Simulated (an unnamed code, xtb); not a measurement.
## C5H8OSi: 10 structures ranked

10 gas-phase structures of C5H8OSi, from a drawn sample of its isomers (lower ones may exist). Each was relaxed with GFN2-xTB:

A. `OC1=CC=C([SiH3])C1`, a singlet
B. `OC1=CC=C[C@@H]1[SiH3]`, a singlet
C. `OC1=C([SiH3])C=CC1`, a singlet
D. `O[C@@H]1C=CC=C1[SiH3]`, a singlet
E. `OC1=CCC([SiH3])=C1`, a singlet
F. `OC1=CC([SiH3])=CC1`, a singlet
G. `OC1=C[C@@H]([SiH3])C=C1`, a singlet
H. `OC1=CCC=C1[SiH3]`, a singlet
I. `O[C@@H]1C=CC([SiH3])=C1`, a singlet
J. `OC1=C([SiH3])CC=C1`, a singlet

Task: Estimate their order in r2SCAN-D4/def2-SVP energy at these geometries, lowest first.

Result: Calculated order at r2SCAN-D4/def2-SVP: J (0.0), G (2.2), H (2.7), A (3.4), B (3.6), C (4.0), E (4.5), F (5.3), D (13.3), I (16.4) kcal/mol. Less than 1 kcal/mol parts G and H; H and A; A and B; B and C; C and E; E and F, so the order within those pairs means little.

Energies above the lowest of each column, in kcal/mol; the last columns are at B3LYP/def2-SVP geometries and were run for some of them only (a dash: not run or not comparable):

```json
{"structure": "J", "GFN2-xTB": "0.0", "HF/STO-3G": "1.7", "r2SCAN-D4/def2-SVP": "0.0", "B3LYP/def2-SVP": "0.0", "CCSD(T)/def2-SVP + ΔMP2/def2-TZVPP": "0.0"}
{"structure": "G", "GFN2-xTB": "0.7", "HF/STO-3G": "4.5", "r2SCAN-D4/def2-SVP": "2.2", "B3LYP/def2-SVP": "2.7", "CCSD(T)/def2-SVP + ΔMP2/def2-TZVPP": "1.5"}
{"structure": "H", "GFN2-xTB": "1.8", "HF/STO-3G": "0.0", "r2SCAN-D4/def2-SVP": "2.7", "B3LYP/def2-SVP": "2.2", "CCSD(T)/def2-SVP + ΔMP2/def2-TZVPP": "2.3"}
{"structure": "A", "GFN2-xTB": "1.8", "HF/STO-3G": "2.4", "r2SCAN-D4/def2-SVP": "3.4", "B3LYP/def2-SVP": "3.1", "CCSD(T)/def2-SVP + ΔMP2/def2-TZVPP": "3.5"}
{"structure": "B", "GFN2-xTB": "0.9", "HF/STO-3G": "5.5", "r2SCAN-D4/def2-SVP": "3.6", "B3LYP/def2-SVP": "4.5", "CCSD(T)/def2-SVP + ΔMP2/def2-TZVPP": "3.3"}
{"structure": "C", "GFN2-xTB": "2.5", "HF/STO-3G": "1.3", "r2SCAN-D4/def2-SVP": "4.0", "B3LYP/def2-SVP": "3.7", "CCSD(T)/def2-SVP + ΔMP2/def2-TZVPP": "3.9"}
{"structure": "E", "GFN2-xTB": "2.3", "HF/STO-3G": "2.7", "r2SCAN-D4/def2-SVP": "4.5", "B3LYP/def2-SVP": "–", "CCSD(T)/def2-SVP + ΔMP2/def2-TZVPP": "–"}
{"structure": "F", "GFN2-xTB": "2.5", "HF/STO-3G": "1.1", "r2SCAN-D4/def2-SVP": "5.3", "B3LYP/def2-SVP": "–", "CCSD(T)/def2-SVP + ΔMP2/def2-TZVPP": "–"}
{"structure": "D", "GFN2-xTB": "12.2", "HF/STO-3G": "10.9", "r2SCAN-D4/def2-SVP": "13.3", "B3LYP/def2-SVP": "–", "CCSD(T)/def2-SVP + ΔMP2/def2-TZVPP": "–"}
{"structure": "I", "GFN2-xTB": "14.3", "HF/STO-3G": "11.1", "r2SCAN-D4/def2-SVP": "16.4", "B3LYP/def2-SVP": "–", "CCSD(T)/def2-SVP + ΔMP2/def2-TZVPP": "–"}
```

CCSD(T)/def2-SVP + ΔMP2/def2-TZVPP puts J lowest of those it was run on; HF/STO-3G picks H. CCSD(T)/def2-SVP + ΔMP2/def2-TZVPP orders those it was run on as J (0.0), G (1.5), H (2.3), B (3.3), A (3.5), C (3.9) kcal/mol. Less than 1 kcal/mol parts G and H; B and A; A and C, so the order within those pairs means little. Flexible structures stand in one conformer each, not always the lowest. Frequencies (GFN2-xTB) were run for A, B, C, G, H, J alone. ΔMP2 is the change of the MP2 energy from the smaller to the larger basis.

Over these structures GFN2-xTB departs from r2SCAN-D4/def2-SVP by 0.6 kcal/mol on average once a common shift is removed. The r2SCAN-D4/def2-SVP energy: about 1.6 s on a shared host. (unnamed code, xtb 6.7.1.)

Hardware used for the timed runs behind this: 2 threads of Intel Xeon 6975P-C (Granite Rapids). The machines were shared, and the unnamed code was a development build.
